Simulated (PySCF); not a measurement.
Ga2(mu-NMe2)2(H)4 (C₄H₁₆Ga₂N₂), SMILES C[N](C)[GaH2].C[N](C)[GaH2] (of the two monomers; the molecule is their bridged dimer), neutral, multiplicity 1.

Coordinates come from a r2SCAN-D4/def2-SVP optimisation. The isomer is the one that the SMILES or the coordinates give; other isomers of the formula were not compared.

All values below come from PBE/def2-SVP in PySCF.

Isolated molecule, no solvent.

Problem. Estimate the frontier levels, gap, dipole moment and polarisability. (The exact figures need the calculation; the answer reports its results.)

Solution. 
```json
{
  "highest_occupied_level": "-5.89 eV",
  "lowest_empty_level": "-0.57 eV",
  "orbital_gap": "5.32 eV",
  "dipole_moment": "0.58 D",
  "quadrupole, principal values (traceless, Buckingham form, about the centre of nuclear charge)": "-12.93, -1.35, 14.28 D·Å",
  "mean_static_polarisability": "113.1 bohr³ (16.76 Å³)",
  "polarisability_principal_values": "107.9, 111.0, 120.4 bohr³"
}
```
